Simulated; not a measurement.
Species: Sn III. Configuration: [Kr] 4d8 5s2 5d2 (not the ground configuration). All-electron calculation, Dirac Kohn-Sham, B86b exchange with PBE correlation, spin-unpolarised, spherical densities, finite nucleus; open shells fill j = l - 1/2 first; Fermi nuclear charge, rms radius 4.6519 fm. Program: a radial shooting solver on a logarithmic mesh with Libxc functionals.

Normalised radial functions P(r) = r R(r) (large component), r in bohr:

r	4p1/2	5p3/2
0.005082	0.0241	0.0055
0.005869	0.0300	0.0072
0.006832	0.0378	0.0095
0.007891	0.0470	0.0123
0.009186	0.0593	0.0160
0.01061	0.0736	0.0205
0.01235	0.0922	0.0264
0.01426	0.1137	0.0334
0.01647	0.1393	0.0419
0.01918	0.1714	0.0527
0.02215	0.2065	0.0648
0.02578	0.2485	0.0794
0.02978	0.2918	0.0949
0.03466	0.3394	0.1124
0.04003	0.3833	0.1290
0.0466	0.4235	0.1450
0.05382	0.4497	0.1567
0.06216	0.4571	0.1623
0.07236	0.4355	0.1584
0.08357	0.3792	0.1423
0.09729	0.2755	0.1095
0.1124	0.1340	0.0623
0.1308	-0.0546	-0.0028
0.1511	-0.2544	-0.0739
0.1759	-0.4593	-0.1489
0.2031	-0.6129	-0.2074
0.2346	-0.6898	-0.2394
0.2731	-0.6534	-0.2309
0.3153	-0.4903	-0.1751
0.3671	-0.1909	-0.0680
0.424	0.1768	0.0650
0.4936	0.5886	0.2112
0.57	0.9303	0.3229
0.6636	1.1721	0.3783
0.7664	1.2504	0.3491
0.8851	1.1822	0.2357
1.03	0.9902	0.0410
1.19	0.7518	-0.1831
1.385	0.5013	-0.4184
1.6	0.3047	-0.6017
1.863	0.1583	-0.7216
2.151	0.0743	-0.7511
2.504	0.0285	-0.6967
2.892	0.0097	-0.5839
3.34	0.0027	-0.4407
3.888	0.0006	-0.2898
4.49	0.0001	-0.1713
5.227	0.0000	-0.0846
6.037	0.0000	-0.0370
7.028	0.0000	-0.0127
8.117	0.0000	-0.0038
9.449	0.0000	-0.0008
10.91	0.0000	-0.0001

4p1/2: eigenvalue -132.19 eV, 2 radial nodes at r = 0.125, 0.397 bohr, <r> = 0.852 bohr, 90 % of the charge inside 1.25 bohr. 5p3/2 (empty): eigenvalue -24.392 eV, 3 radial nodes at r = 0.130, 0.396, 1.06 bohr, <r> = 2.38 bohr, 90 % of the charge inside 3.45 bohr.

The run behind this needed 0.12 s on one thread (processor not recorded).
